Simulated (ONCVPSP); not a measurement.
Plane-wave convergence, ONCV potential for Md

ONCVPSP 4.0.1 input, shortened (lines: element, Z, core and valence counts, functional; n l f; lmax; l rc ep ncon nbas qcut; lloc lpopt rc5 dvloc0; l nproj debl; icmod fcfact rcfact), LDA (Perdew-Zunger), scalar-relativistic:

```
  Md 101.00   12    5        3      upf
    1    0    2.00
    2    0    2.00
    2    1    6.00
    3    0    2.00
    3    1    6.00
    3    2   10.00
    4    0    2.00
    4    1    6.00
    4    2   10.00
    4    3   14.00
    5    0    2.00
    5    1    6.00
    5    2   10.00
    5    3   13.00
    6    0    2.00
    6    1    6.00
    7    0    2.00
    3
    0    1.80    0.00    5    8    6.10
    1    2.10    0.00    4    8    5.40
    2    0.75    0.00    4    7   11.00
    3    0.95    0.00    3    6   12.30
    4    5    0.60    0.00
    0    2    1.40
    1    3    3.80
    2    2    1.00
    3    1    3.40
    3    5.75    1.45
```

In the d channel the program set the typed energies aside and used -5.200, 0.250 Ha.

Q: For each optimised wave give the share of its norm inside rc, the residual kinetic energy above qcut (Ha) and the cutoffs (Ha) for errors of 10, 1, 0.1 and 0.01 mHa per electron.

A:

```
         wave  norm inside rc  residual KE  10 mHa  1 mHa  0.1 mHa     0.01 mHa
           6s           0.918      7.8e-04    14.3   18.0     46.1         55.0
           7s           0.041      1.7e-04    11.0   15.7     20.4         48.1
           6p           0.840      3.9e-05     5.0    9.1     13.3         37.6
p projector 2           0.113      4.7e-04     6.6   13.0     34.2         59.3
p projector 3           0.095      8.6e-03    14.2   20.6     51.7         70.0
           5d           0.567      6.7e-03    51.1  234.8    295.9        335.0
d projector 2           0.036      9.4e-04    42.3   59.1    374.5        433.8
           5f           0.474      2.1e-03    66.4  100.6    217.7  not reached
```

The occupied waves need 235 Ha and 296 Ha for 1 and 0.1 mHa. Note: ghosts flagged at negative energy: s at -1603.0 eV, s at -157.5 eV, p at -632.1 eV; GHOST(+) flagged for p at 274.8 eV. A true bound ghost makes a file unfit for plane-wave use.

Time and hardware: the ONCVPSP run behind this took 5.2 s (wall time) on one thread (processor not recorded). Command: `oncvpsp.x < Md.dat > Md.out`.
